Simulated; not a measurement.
The numbers below are computed, except where a source is named.
Isoelectronic series with 42 electrons, each ion in its NIST ground configuration. Code: a radial shooting solver on a logarithmic mesh with Libxc functionals. Model: scalar-relativistic Kohn-Sham, r2SCAN, spin-polarised, spherical densities, finite nucleus; open shells are filled with parallel spins first (spin-orbit coupling, left out, can overturn this in heavy ions); meta-GGA in the generalised Kohn-Sham scheme; Fermi nuclear charge, rms radius of each element as measured or else 0.836 A^(1/3) + 0.57 fm. Total energies (hartree) and mean radii <r> (bohr) (* marks an orbital that is empty in some or all of the ions):

ion    configuration  E (hartree)   4d up  5s up*
Mo      [Kr] 4d5 5s1  -4049.36168   1.955   3.418
Sn8+        [Kr] 4d6  -6158.90117  0.9528   1.679
Ce16+       [Kr] 4d6   -8769.7170  0.6737   1.170
Dy24+       [Kr] 4d6  -11905.2786  0.5270  0.9054
W32+        [Kr] 4d6  -15598.4276  0.4342  0.7380
Pb40+       [Kr] 4d6  -19892.5041  0.3694  0.6207
Th48+       [Kr] 4d6  -24844.7038  0.3214  0.5328
Cf56+       [Kr] 4d6  -30534.4734  0.2842  0.4638
Sg64+       [Kr] 4d6  -37070.2811  0.2546  0.4074

4d up drops below 5s up between Mo and Sn8+.

Timing: 9 timed runs behind this needed 0.18 to 0.2 s of wall time each (median 0.19 s), on one thread (processor not recorded).
